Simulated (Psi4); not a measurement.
Psi4 was given this input:
```
memory 2 GB

molecule {
0 2
  C    -0.98280623   -0.64031730    0.00918186
  C     0.00892753    0.45680593    0.00356209
  H    -0.51469410   -1.62955370   -0.00565307
  H    -1.60234727   -0.53869636    0.89822118
  H    -1.62802750   -0.52448715   -0.85962290
  O     1.19854263    0.47422569   -0.01367611
}

set basis pcseg-1
set reference uks

energy('pw6b95')
print_variables()
```

Problem. Give the nuclear repulsion energy at the level PW6B95/pcseg-1 in Psi4 1.11.

Solution. 63.0125 Eh

Problem. Estimate the <S^2> that PW6B95/pcseg-1 returns for this input.

Solution. 0.752

Problem. Estimate the number of basis functions that PW6B95/pcseg-1 returns for this input.

Solution. 57

The <S^2> belongs to the state on which the SCF converged, which isn't shown to be the lowest. The nuclear repulsion energy depends only on the nuclei and their positions, and the number of basis functions only on the atoms and the basis set.
